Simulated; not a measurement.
Species: the radon ion Rn3+. Configuration: [Hg] 6p3.

All-electron calculation, Dirac Kohn-Sham, BLYP, spin-unpolarised, spherical densities, finite nucleus; open shells fill j = l - 1/2 first; Fermi nuclear charge, rms radius 5.6915 fm. Program: a radial shooting solver on a logarithmic mesh with Libxc functionals.

Energy parts (hartree):
part                       energy
total                 -23611.0386
kinetic                27970.7220
electron-nucleus      -60057.0883
Hartree                 8899.7922
exchange-correlation    -424.4645

Orbitals (lengths in bohr, moments of r in powers of bohr):
orbital  occ.  eigenvalue (hartree)       <r^4>
1s1/2       2             -3615.931   2.787e-07
2s1/2       2             -658.7884  0.00003908
2p1/2       2             -634.2703  0.00002274
2p3/2       4             -533.1665  0.00003890
3s1/2       2             -162.3783    0.001400
3p1/2       2             -151.1676    0.001201
3p3/2       4             -128.3019    0.001779
3d3/2       4             -109.9590    0.001149
3d5/2       6             -105.1709    0.001290
4s1/2       2             -39.54121     0.02969
4p1/2       2             -34.58449     0.03081
4p3/2       4             -28.83569     0.04454
4d3/2       4             -20.77881     0.04928
4d5/2       6             -19.70771     0.05481
4f5/2       6              -9.18952     0.07009
4f7/2       8              -8.93066     0.07404
5s1/2       2              -8.48475      0.6229
5p1/2       2              -6.68472      0.7938
5p3/2       4              -5.47942       1.180
5d3/2       4              -2.89175       2.520
5d5/2       6              -2.72778       2.865
6s1/2       2              -1.83976       18.14
6p1/2       2              -1.37809       30.92
6p3/2       1              -1.20336       46.20
7s1/2       0              -0.67366       365.2
5f5/2       0              -0.52615       120.5
5f7/2       0              -0.52011       128.1

The highest occupied level is 6p3/2 at -32.745 eV. Summed over all electrons, <r^2> = 47.89 bohr^2, which gives a Langevin (diamagnetic) susceptibility term of -37.9 x 10^-6 cm^3/mol.

Time and hardware: the calculation behind this took 0.17 s of wall time on one thread (processor not recorded).
